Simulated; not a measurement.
Consider the formal exchange of groups at the Si–C bond: `N=CC(F)[SiH3]` + `CC1(F)BO1` → `CC1([SiH3])BO1` + `N=CC(F)F`.

Isolated molecules relaxed with PBE0-D4/def2-TZVP; ΔE leaves out vibrations. CBS: MP2 limit from def2 TZ/QZ plus the TZ coupled-cluster correction, frozen cores. DFT in def2-TZVPP. One conformer a species, not always the lowest.

| species | PBE0 energy (Eh) |
| --- | --- |
| `N=CC(F)[SiH3]` | -523.59382 |
| `CC1(F)BO1` | -278.33651 |
| `CC1([SiH3])BO1` | -469.71055 |
| `N=CC(F)F` | -332.22498 |

Problem. Work out ΔE.

Solution. ΔE = (-469.71055) + (-332.22498) − (-523.59382) − (-278.33651) = -0.00520 Eh = -13.7 kJ/mol. CCSD(T)/CBS gives -18.7 kJ/mol.

Largest T1 diagnostic among the species: 0.015.

Wall-clock times of runs on species here: PBE0-D4/def2-TZVP vibrational analysis (3 runs), 95 s to 2.5 min each. They ran on 2 to 4 threads of Arm Neoverse V1 or Arm Neoverse V2. Shared hosts; development build.
